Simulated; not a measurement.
Compare A (`C#C[CH](O)[GeH3]`) with its isomer B (`C=[C]([GeH3])C=O`).

Gas-phase electronic energies from the program, PBE0-D4/def2-TZVP geometries. CCSD(T)/CBS adds triple-zeta CCSD(T) − MP2 to the extrapolated MP2 energy (def2 sets, frozen cores). Functionals use def2-TZVPP. B3LYP here is the variant with VWN-RPA as its local correlation; programs differ in this. For Ge outer-core shells are correlated without core-valence functions, which leaves a few kJ/mol of doubt a bond. Scalar relativity is left out up to krypton. Each species was taken in one conformer, which may not be the lowest.

(1) Which is lower in electronic energy at CCSD(T)/CBS, and by how much? (Estimate.)

(2) Give E(B) − E(A) in kcal/mol with PBE0-D4, CCSD/def2-TZVPP, B2PLYP, MP2/def2-TZVPP, CCSD(T)/def2-TZVPP, B3LYP-D4, HF/def2-TZVPP. (An estimate is asked.)

Largest T1 diagnostic: 0.014.

Answers

(1) The program gave: B, by 31.0 kcal/mol.

(2) The calculation gave: PBE0-D4 -33.5, CCSD/def2-TZVPP -32.1, B2PLYP -32.5, MP2/def2-TZVPP -30.3, CCSD(T)/def2-TZVPP -32.5, B3LYP-D4 -33.8, HF/def2-TZVPP -35.3. None reverses the order clearly.

In def2-TZVPP, CCSD(T) changes the Hartree–Fock value by +2.7 kcal/mol (the triples alone add −0.5 kcal/mol) and MP2 changes it by +5.0 kcal/mol.

Wall times of runs on species here (11 atoms): PBE0-D4/def2-TZVPP single point (2 runs), 2.4 to 3.4 s each; B3LYP-D4/def2-TZVPP single point (2 runs), 3.7 to 5.5 s each; PBE0-D4/def2-TZVP relaxation (2 runs), 19 to 44 s each; CCSD(T)/def2-TZVPP single point (2 runs), 2.4 to 4.1 min each. They ran on 4 threads of Arm Neoverse V1 or Intel Xeon Platinum 8488C. The hosts were shared, and the program was a development build.
